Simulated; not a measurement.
Species: CSi$_{2}$, net charge 1, doublet state. 
Coordinates optimised at B3LYP-D3(BJ)/def2-TZVP:
```xyz
3

Si     0.0000     0.0000    -1.7618
C      0.0000     0.0000     0.0000
Si     0.0000     0.0000     1.7618
```
Charge +1, spin multiplicity 2.

Basis-set convergence of Hartree-Fock and CCSD correlation energies (hartree) with the program. Correlated levels leave the core frozen; radicals and triplets are spin-unrestricted; no spin-orbit term is included. No relativistic terms.

| basis | functions | E(HF) | E(corr, CCSD) |
|---|---|---|---|
| aug-cc-pV(D+d)Z | 87 | -615.35627 | -0.27120 |
| aug-cc-pV(T+d)Z | 156 | (withheld) | (withheld) |

Question: Fill in the missing entries.

Answer: 
- aug-cc-pV(T+d)Z, E(HF): -615.38015
- aug-cc-pV(T+d)Z, E(corr, CCSD): -0.30898
